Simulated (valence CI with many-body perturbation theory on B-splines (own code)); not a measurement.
## Fr LXV: calculated level list

Calculated by valence CI with perturbative core correlation (CI+MBPT): five valence electrons over a frozen Dirac-Fock core [Ar], a basis of 7 s, 7 p, 8 d, 6 f, 4 g, 1 h functions for each j, with the one-electron correlation potential Σ1, the two-electron term Σ2, the three-electron term Σ3, Breit, model QED; selected CI, second order for the rest (own B-spline code, finite nucleus).

The last digits are not significant, and no measured levels were compared; by estimate large intervals hold to a few tenths of a per cent, small ones and those within an open d or f shell to about a per cent. The list stops below the first excitations out of the core. Only levels of the ground parity were solved; by the run's estimate the other parity begins above the list, which can be wrong where configurations are misplaced.

Levels 1 to 18 of 18, with energies above the lowest level, (3d3/2^4 3d5/2) J=5/2. "Leading %" is the weight of the configuration and term that name the level; weights of strongly mixed levels are sums over their largest components and can fall short. In the jj column 3d3/2^4 stands for four electrons in 3d with j = 3/2. Lifetimes count E1, E2, E3, M1 and M2 decay at the calculated energies, and are blank where another channel may lead or the interval is too uncertain; long ones can be off by a factor of two.

| No. | Configuration | Term | J | E (cm⁻¹) | Leading % | Leading jj | Second component | Lifetime |
| --- | --- | --- | --- | --- | --- | --- | --- | --- |
| 1 | 3d5 | 2D | 5/2 | 0 | 28 | 3d3/2^4 3d5/2 (99 %) | 23 % 3d5 4P |  |
| 2 | 3d5 | 6S | 5/2 | 1111400 | 30 | 3d3/2^3 3d5/2^2 (98 %) | 23 % 3d5 4P | 24.7 ns |
| 3 | 3d5 | 4G | 7/2 | 1218600 | 30 | 3d3/2^3 3d5/2^2 (100 %) | 27 % 3d5 2F | 57.5 ns |
| 4 | 3d5 | 2H | 11/2 | 1224000 | 47 | 3d3/2^3 3d5/2^2 (100 %) | 28 % 3d5 4G |  |
| 5 | 3d5 | 4D | 3/2 | 1243500 | 37 | 3d3/2^3 3d5/2^2 (100 %) | 26 % 3d5 4P | 26.6 ns |
| 6 | 3d5 | 2G | 9/2 | 1287800 | 36 | 3d3/2^3 3d5/2^2 (99 %) | 23 % 3d5 4F | 108 μs |
| 7 | 3d5 | 2D | 5/2 | 1331900 | 40 | 3d3/2^3 3d5/2^2 (99 %) | 22 % 3d5 2F | 2.65 μs |
| 8 | 3d5 | 2F | 7/2 | 1372000 | 39 | 3d3/2^3 3d5/2^2 (99 %) | 36 % 3d5 2G | 874 ns |
| 9 | 3d5 | 2S | 1/2 | 1384800 | 36 | 3d3/2^3 3d5/2^2 (97 %) | 34 % 3d5 4P | 15.5 μs |
| 10 | 3d5 | 2D | 3/2 | 1566300 | 66 | 3d3/2^3 3d5/2^2 (98 %) | 16 % 3d5 4F | 478 ns |
| 11 | 3d5 | 6S | 5/2 | 2318400 | 39 | 3d3/2^2 3d5/2^3 (98 %) | 26 % 3d5 4G | 13.2 ns |
| 12 | 3d5 | 4G | 11/2 | 2402500 | 51 | 3d3/2^2 3d5/2^3 (100 %) | 48 % 3d5 2I | 34.0 ns |
| 13 | 3d5 | 4D | 7/2 | 2406500 | 52 | 3d3/2^2 3d5/2^3 (100 %) | 43 % 3d5 4G | 22.8 ns |
| 14 | 3d5 | 4G | 9/2 | 2425000 | 65 | 3d3/2^2 3d5/2^3 (99 %) | 34 % 3d5 2G | 34.0 ns |
| 15 | 3d5 | 2I | 13/2 | 2446400 | 100 | 3d3/2^2 3d5/2^3 (100 %) |  | 181 ns |
| 16 | 3d5 | 4D | 1/2 | 2487100 | 79 | 3d3/2^2 3d5/2^3 (99 %) | 19 % 3d5 2S | 18.1 ns |
| 17 | 3d5 | 4P | 3/2 | 2497000 | 54 | 3d3/2^2 3d5/2^3 (99 %) | 36 % 3d5 4F | 14.3 ns |
| 18 | 3d5 | 2F | 5/2 | 2502600 | 42 | 3d3/2^2 3d5/2^3 (99 %) | 34 % 3d5 4D | 25.0 ns |

The ionisation energy to 3d4 3P_0 of the next ion comes out as 7172.3 eV (NIST: 7172 ± 24 eV (theoretical)). All 18 levels together are meant to be complete up to 2509500 cm⁻¹.

Run time: the calculation behind this took 2.4 min on one thread of Intel Xeon Platinum 8259CL (Skylake/Cascade Lake). The host was shared, so the time is rough.
